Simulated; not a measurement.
Pd(edt)2 (C4H4PdS4). Charge 0, multiplicity 1. Geometry r2SCAN-D4/def2-SVP; atoms count from 1.

```tsv
atom	x (Å)	y (Å)	z (Å)
Pd1	0.000	0.000	0.000
S2	1.611	0.308	-1.588
C3	0.793	-0.068	-3.034
C4	-0.532	-0.452	-3.058
S5	-1.472	-0.585	-1.644
H6	1.372	0.007	-3.963
H7	-1.030	-0.688	-4.006
S8	-1.611	-0.308	1.588
C9	-0.793	0.068	3.034
C10	0.532	0.452	3.058
S11	1.473	0.585	1.645
H12	-1.372	-0.007	3.963
H13	1.029	0.688	4.007
```

In the def2 sets Pd takes a core potential; there is no spin–orbit coupling. The restricted singlet is unstable: a solution with broken spin symmetry lies lower.

Estimate the Mulliken populations from the PBE0/def2-TZVP orbitals of the program.


```
atom  charge (e)  d electrons
 Pd1        0.18         8.71
  S2       -0.11            –
  C3       -0.09            –
  C4       -0.09            –
  S5       -0.11            –
  H6        0.15            –
  H7        0.15            –
  S8       -0.11            –
  C9       -0.09            –
 C10       -0.09            –
 S11       -0.11            –
 H12        0.15            –
 H13        0.15            –
```
Mulliken values depend strongly on the basis.

And the Mayer bond orders between heavy atoms (over 0.3)?

Pd1–S2 0.82 (2.28 Å); Pd1–S5 0.82 (2.28 Å); Pd1–S8 0.82 (2.28 Å); Pd1–S11 0.82 (2.28 Å); S2–C3 1.32 (1.70 Å); C3–C4 1.53 (1.38 Å); C4–S5 1.32 (1.70 Å); S8–C9 1.32 (1.70 Å); C9–C10 1.53 (1.38 Å); C10–S11 1.32 (1.70 Å).
